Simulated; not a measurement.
Program: an electronic-structure code. Geometries: PBE0-D4/def2-TZVP. ΔE: electronic, gas phase. CBS: MP2 limit from def2 TZ/QZ plus the TZ coupled-cluster correction, frozen cores. DFT in def2-TZVPP. One conformer a species, not always the lowest.

`C[SiH2]CB(F)F` + `FCS` → `C[SiH2]SCF` + `CB(F)F`  (ligand exchange at the Si–C bond)

```json
{"species": "`C[SiH2]CB(F)F`", "r2SCAN-D4 energy (Eh)": "-594.57539"}
{"species": "`FCS`", "r2SCAN-D4 energy (Eh)": "-537.91401"}
{"species": "`C[SiH2]SCF`", "r2SCAN-D4 energy (Eh)": "-867.93426"}
{"species": "`CB(F)F`", "r2SCAN-D4 energy (Eh)": "-264.57599"}
```

Q: Work out ΔE.

A: ΔE = (-867.93426) + (-264.57599) − (-594.57539) − (-537.91401) = -0.02085 Eh = -54.7 kJ/mol. CCSD(T)/CBS gives -53.4 kJ/mol.

Largest T1 diagnostic among the species: 0.012.

Wall-clock times of runs on species here: PBE0-D4/def2-TZVP vibrational analysis (2 runs), 33 to 38 s each. They ran on 2 to 4 threads of Arm Neoverse V1. Shared hosts; development build.
